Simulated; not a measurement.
Kinetic energies: the exact non-interacting value of the Kohn-Sham orbitals and orbital-free approximations, in hartree. Species: Sb3+ [Kr] 4d10 5s2; Al10+ [He] 2s1; Si11+ [He] 2s1; Sn4+ [Kr] 4d10. All-electron calculation, non-relativistic Kohn-Sham, LDA (Slater exchange, Perdew-Wang correlation), spin-polarised, spherical densities, point nucleus. Program: a radial shooting solver on a logarithmic mesh with Libxc functionals. Every spin shell is full or empty, so the densities are truly spherical. Functionals are evaluated on that one density, not self-consistently.

functional,Sb3+,Al10+,Si11+,Sn4+
exact,6305.11,176.068,205.325,6013.24
Thomas-Fermi,5973.2,158.56,184.91,5695.0
von Weizsacker,2601.9,163.96,191.05,2498.1
TF + vW,8575.1,322.53,375.96,8193.1
TF + vW/9,6262.3,176.78,206.14,5972.6
TF + vW/5,6493.6,191.36,223.12,6194.6
LC94,6309.2,176.45,205.75,6017.3
APBEK,6312.5,176.36,205.65,6020.5
Perdew 92,6262.9,176.82,206.18,5973.1
Thakkar,6268.4,176.77,206.13,5978.8
Pearson,6247.4,168.96,197.02,5957.8
LKT,7504.7,272.71,317.92,7166.9
DePristo-Kress,6298.8,175.82,205.03,6007.5
Ernzerhof,6279.6,181.72,211.90,5989.5

Timing: 4 timed runs behind this took 0.06 to 0.19 s of wall time each, on one thread (processor not recorded).
